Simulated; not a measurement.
The numbers below are computed, except where a source is named.
Th3+, 87 electrons, occupied as [Rn] 5f1. Code: a radial shooting solver on a logarithmic mesh with Libxc functionals. Model: Dirac Kohn-Sham, PBE, spin-unpolarised, spherical densities, finite nucleus; open shells fill j = l - 1/2 first; Fermi nuclear charge, rms radius 5.7848 fm.

Unscreened Slater integrals over Kohn-Sham orbitals (eV). Large and small components are both included. Empty in this configuration: 5f7/2.

integral          value
F0(5f5/2,5f5/2)  15.831
F2(5f5/2,5f5/2)  7.7512
F4(5f5/2,5f5/2)  4.9904
F0(5f5/2,6p3/2)  13.736
F2(5f5/2,6p3/2)  6.4563
G2(5f5/2,6p3/2)  4.7755
G4(5f5/2,6p3/2)  3.4547
F0(5f5/2,6p1/2)  14.778
G2(5f5/2,6p1/2)  5.8302
F0(5f5/2,6s1/2)  15.719
G3(5f5/2,6s1/2)  5.4337
F0(5f5/2,5f7/2)  15.648
F2(5f5/2,5f7/2)  7.6554
F4(5f5/2,5f7/2)  4.9261
G2(5f5/2,5f7/2)  7.6492
G4(5f5/2,5f7/2)  4.9229
G6(5f5/2,5f7/2)  3.5849
F0(6p3/2,6p3/2)  12.668
F2(6p3/2,6p3/2)  6.9688
F0(6p3/2,6p1/2)  13.341
G2(6p3/2,6p1/2)  6.9842
F0(6p3/2,6s1/2)  13.895
G1(6p3/2,6s1/2)  8.3592
F0(6p3/2,5f7/2)  13.629
F2(6p3/2,5f7/2)  6.4681
G2(6p3/2,5f7/2)  4.8739
G4(6p3/2,5f7/2)  3.5118
F0(6p1/2,6p1/2)  14.193
F0(6p1/2,6s1/2)  14.915
G1(6p1/2,6s1/2)  10.241
F0(6p1/2,5f7/2)  14.643
G4(6p1/2,5f7/2)  4.1727
F0(6s1/2,6s1/2)  15.800
F0(6s1/2,5f7/2)  15.555
G3(6s1/2,5f7/2)  5.4380
F0(5f7/2,5f7/2)  15.471
F2(5f7/2,5f7/2)  7.5671
F4(5f7/2,5f7/2)  4.8678
F6(5f7/2,5f7/2)  3.5439

Time and hardware: the run behind this took 0.25 s of wall time on one thread (processor not recorded).
